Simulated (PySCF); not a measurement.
Al(Me)(OH)2(SH2) (CH₇AlO₂S), SMILES S.[CH3][Al]([OH])[OH] (of its parts, which are bonded in the computed structure), neutral, multiplicity 1. Atoms are numbered in the order given.

```xyz
12

Al     0.5437     0.4335     0.0812
C      1.7326     0.0118    -1.4029
H      1.9704    -1.0657    -1.4225
H      2.6953     0.5468    -1.3225
H      1.3018     0.2692    -2.3855
O      0.7400    -0.3883     1.6031
H      0.7791     0.1065     2.4272
O     -0.2999     1.9304     0.2476
H     -0.2784     2.6376    -0.4020
S     -1.5071    -1.1803    -0.3364
H     -1.0298    -1.4559     0.9104
H     -2.3101    -0.1970     0.1322
```
Charge 0, spin multiplicity 1.

Coordinates come from a r2SCAN-D4/def2-SVP optimisation. The structure was generated by enumeration; whether it is a known compound was not checked. The values are those of a single conformer.

These are B3LYP/pcSseg-1 in PySCF values and carry that method's errors.

GIAO shieldings, no solvent; atoms listed in one row are averaged. δ = σ(ref) − σ: ¹³C against TMS (σ = 181.3 ppm); ¹H against TMS (σ = 31.68 ppm); ¹⁷O against H2O (σ = 333.8 ppm); ³³S against H2S (σ = 695.8 ppm), references at their B3LYP-D3(BJ)/def2-TZVP geometries, non-relativistic.

Computed chemical shifts:
| nucleus | atoms | count | δ (ppm) |
|---|---|---|---|
| ¹³C | C2 | 1 | -11.0 |
| ¹H | H11 | 1 | 4.98 |
| ¹H | H12 | 1 | 2.47 |
| ¹H | H7, H9 | 2 | 1.54 |
| ¹H | H3, H4, H5 | 3 | -0.32 |
| ¹⁷O | O6 | 1 | 49.0 |
| ¹⁷O | O8 | 1 | 44.8 |
| ³³S | S10 | 1 | 66.3 |
